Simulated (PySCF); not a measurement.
Z-matrix (Å, degrees):
```
Al
H 1 1.5576
H 1 1.5576 2 146.59
S 1 2.4247 2 106.71 3 180.00
```
Charge +1, spin multiplicity 3.

### Question
What highest occupied spin orbital and total energy does B3LYP-D3(BJ)/def2-TZVP in PySCF give?

### Answer

```
Quantity                              Value
-----------------------------  ------------
highest occupied spin orbital     -14.57 eV
total energy                   -17456.52 eV
```
